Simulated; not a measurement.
The numbers below are computed, except where a source is named.
Species: the berkelium ion Bk+. Configuration: [Rn] 5f9 7s1.

Level of theory: non-relativistic Kohn-Sham, TPSS, spin-polarised, spherical densities, point nucleus; open shells are filled with parallel spins first (spin-orbit coupling, left out, can overturn this in heavy ions); meta-GGA in the generalised Kohn-Sham scheme; relativity is left out, which matters for an element this heavy (a radial shooting solver on a logarithmic mesh with Libxc functionals).

Energy parts (hartree):
| part | energy |
|---|---|
| total | -29103.8390 |
| kinetic | 29098.2980 |
| electron-nucleus | -69039.2802 |
| Hartree | 11311.5566 |
| exchange-correlation | -474.4134 |

Orbitals (lengths in bohr, moments of r in powers of bohr; <r^-3> diverges for s and p1/2; r(90%) holds 90 % of the orbital's charge):
[
 {"orbital": "1s up", "occ.": "1", "eigenvalue (hartree)": "-4122.983", "<r^-3>": "-", "r(90%)": "0.0277", "<r^2>": "0.0003242"},
 {"orbital": "1s down", "occ.": "1", "eigenvalue (hartree)": "-4122.983", "<r^-3>": "-", "r(90%)": "0.0277", "<r^2>": "0.0003242"},
 {"orbital": "2s up", "occ.": "1", "eigenvalue (hartree)": "-722.7772", "<r^-3>": "-", "r(90%)": "0.0996", "<r^2>": "0.004959"},
 {"orbital": "2s down", "occ.": "1", "eigenvalue (hartree)": "-722.7760", "<r^-3>": "-", "r(90%)": "0.0996", "<r^2>": "0.004959"},
 {"orbital": "2p up", "occ.": "3", "eigenvalue (hartree)": "-700.4017", "<r^-3>": "33190", "r(90%)": "0.0884", "<r^2>": "0.003637"},
 {"orbital": "2p down", "occ.": "3", "eigenvalue (hartree)": "-700.4010", "<r^-3>": "33190", "r(90%)": "0.0884", "<r^2>": "0.003637"},
 {"orbital": "3s up", "occ.": "1", "eigenvalue (hartree)": "-185.3862", "<r^-3>": "-", "r(90%)": "0.235", "<r^2>": "0.02963"},
 {"orbital": "3s down", "occ.": "1", "eigenvalue (hartree)": "-185.3553", "<r^-3>": "-", "r(90%)": "0.235", "<r^2>": "0.02963"},
 {"orbital": "3p up", "occ.": "3", "eigenvalue (hartree)": "-174.3414", "<r^-3>": "7599", "r(90%)": "0.227", "<r^2>": "0.02697"},
 {"orbital": "3p down", "occ.": "3", "eigenvalue (hartree)": "-174.3131", "<r^-3>": "7600", "r(90%)": "0.227", "<r^2>": "0.02697"},
 {"orbital": "3d up", "occ.": "5", "eigenvalue (hartree)": "-153.7780", "<r^-3>": "1391", "r(90%)": "0.203", "<r^2>": "0.02030"},
 {"orbital": "3d down", "occ.": "5", "eigenvalue (hartree)": "-153.7573", "<r^-3>": "1392", "r(90%)": "0.203", "<r^2>": "0.02030"},
 {"orbital": "4s up", "occ.": "1", "eigenvalue (hartree)": "-48.14521", "<r^-3>": "-", "r(90%)": "0.484", "<r^2>": "0.1306"},
 {"orbital": "4s down", "occ.": "1", "eigenvalue (hartree)": "-48.13760", "<r^-3>": "-", "r(90%)": "0.484", "<r^2>": "0.1305"},
 {"orbital": "4p up", "occ.": "3", "eigenvalue (hartree)": "-42.94375", "<r^-3>": "2014", "r(90%)": "0.487", "<r^2>": "0.1304"},
 {"orbital": "4p down", "occ.": "3", "eigenvalue (hartree)": "-42.93436", "<r^-3>": "2013", "r(90%)": "0.487", "<r^2>": "0.1303"},
 {"orbital": "4d up", "occ.": "5", "eigenvalue (hartree)": "-33.24652", "<r^-3>": "341.1", "r(90%)": "0.491", "<r^2>": "0.1277"},
 {"orbital": "4d down", "occ.": "5", "eigenvalue (hartree)": "-33.23254", "<r^-3>": "341.0", "r(90%)": "0.491", "<r^2>": "0.1277"},
 {"orbital": "4f up", "occ.": "7", "eigenvalue (hartree)": "-19.75744", "<r^-3>": "90.53", "r(90%)": "0.485", "<r^2>": "0.1164"},
 {"orbital": "4f down", "occ.": "7", "eigenvalue (hartree)": "-19.73187", "<r^-3>": "90.51", "r(90%)": "0.485", "<r^2>": "0.1163"},
 {"orbital": "5s up", "occ.": "1", "eigenvalue (hartree)": "-10.64125", "<r^-3>": "-", "r(90%)": "0.978", "<r^2>": "0.5392"},
 {"orbital": "5s down", "occ.": "1", "eigenvalue (hartree)": "-10.54207", "<r^-3>": "-", "r(90%)": "0.976", "<r^2>": "0.5372"},
 {"orbital": "5p up", "occ.": "3", "eigenvalue (hartree)": "-8.56465", "<r^-3>": "496.1", "r(90%)": "1.02", "<r^2>": "0.5834"},
 {"orbital": "5p down", "occ.": "3", "eigenvalue (hartree)": "-8.45842", "<r^-3>": "499.7", "r(90%)": "1.02", "<r^2>": "0.5811"},
 {"orbital": "5d up", "occ.": "5", "eigenvalue (hartree)": "-4.90319", "<r^-3>": "71.13", "r(90%)": "1.15", "<r^2>": "0.7118"},
 {"orbital": "5d down", "occ.": "5", "eigenvalue (hartree)": "-4.78365", "<r^-3>": "71.73", "r(90%)": "1.15", "<r^2>": "0.7097"},
 {"orbital": "6s up", "occ.": "1", "eigenvalue (hartree)": "-1.62189", "<r^-3>": "-", "r(90%)": "2.25", "<r^2>": "2.778"},
 {"orbital": "6s down", "occ.": "1", "eigenvalue (hartree)": "-1.54632", "<r^-3>": "-", "r(90%)": "2.28", "<r^2>": "2.853"},
 {"orbital": "6p up", "occ.": "3", "eigenvalue (hartree)": "-1.05464", "<r^-3>": "72.80", "r(90%)": "2.57", "<r^2>": "3.565"},
 {"orbital": "6p down", "occ.": "3", "eigenvalue (hartree)": "-0.99456", "<r^-3>": "68.53", "r(90%)": "2.62", "<r^2>": "3.680"},
 {"orbital": "5f up", "occ.": "7", "eigenvalue (hartree)": "-0.67087", "<r^-3>": "10.26", "r(90%)": "1.76", "<r^2>": "1.494"},
 {"orbital": "5f down", "occ.": "2", "eigenvalue (hartree)": "-0.55118", "<r^-3>": "10.04", "r(90%)": "1.82", "<r^2>": "1.585"},
 {"orbital": "7s up", "occ.": "1", "eigenvalue (hartree)": "-0.29032", "<r^-3>": "-", "r(90%)": "6.11", "<r^2>": "20.28"}
]

The highest occupied level is 7s up at -7.900 eV. Virial ratio -V/T = 2.00019. The spin density at the nucleus is 10.46 e/bohr^3 (1s 0.03, 2s -0.24, 3s -1.22, 4s 0.44, 5s -3.46, 6s 4.64, 7s 10.27). The density falls to 0.001 e/bohr^3 at r = 4.68 bohr. The electron density at the nucleus is 6.601e+05 e/bohr^3.

Timing: the run behind this needed 0.42 s of wall time on one thread (processor not recorded).
